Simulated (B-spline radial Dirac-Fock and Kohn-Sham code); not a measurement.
## Db³⁺: non-radiative channels of the 3p3/2 vacancy

System: Db³⁺ in the configuration [Rn] 5f14 6d2 (predicted ground configuration).

Input of the calculation (task.json; shells as n, l, electrons):

```json
{"items": [{
  "Z": 105,
  "q": 3,
  "cfg": [[1, 0, 2], [2, 0, 2], [2, 1, 6], [3, 0, 2], [3, 1, 6], [3, 2, 10], [4, 0, 2], [4, 1, 6], [4, 2, 10], [4, 3, 14], [5, 0, 2], [5, 1, 6], [5, 2, 10], [5, 3, 14], [6, 0, 2], [6, 1, 6], [6, 2, 2]],
  "A": 268,
  "rrms": 5.9599,
  "do": ["binding", "quiet", "decay"],
  "holes": ["K", "L1", "L2", "L3", "M1", "M2", "M3", "M4", "M5", "N1", "N2", "N3", "N4", "N5", "N6", "N7"]
}]}
```

Command: `python xray_run.py task.json out`

Method: independent-particle radiative and Coulomb Auger rates from relativistic LDA hole-state orbitals, with Dirac-Fock energies. Computed with a radial atomic solver. Kinetic energies are configuration averages from the vacuum level; the two-hole energies are estimated from single-hole states.

```
transition  kinetic energy (eV)  width (meV)  share (%)
   M3-M5N6                197.8         3220       24.6
   M3-M5N7                225.0         3870       29.6
   M3-M4O3                306.1          159        1.2
   M3-M5O1                400.8          380        2.9
   M3-M5O2                496.5          431        3.3
   M3-M5O3                633.2          354        2.7
   M3-M5O5                795.3          192        1.5
   M3-M5O6                959.8          258        2.0
   M3-M5O7                963.7          290        2.2
   M3-N2N3               2347.3          130        1.0
   M3-N3N3               2850.4          151        1.2
   M3-N3N4               3193.4          232        1.8
   M3-N3N5               3283.6          294        2.3
   M3-N3N6               3730.9          235        1.8
   M3-N3N7               3756.2          266        2.0
   M3-N6N7               4634.8          287        2.2
```

Coster-Kronig rates are the weakest part of this model and often come out 1.5 to 2.5 times too large. The listed channels hold 82 % of the non-radiative rate. Summed by principal shells, of 13.1 eV in all: MMN 54.3 %, MMO 18.6 %, MNN 18.3 %, MNO 5.8 %, MMP 2.0 %, MNP 0.5 %.
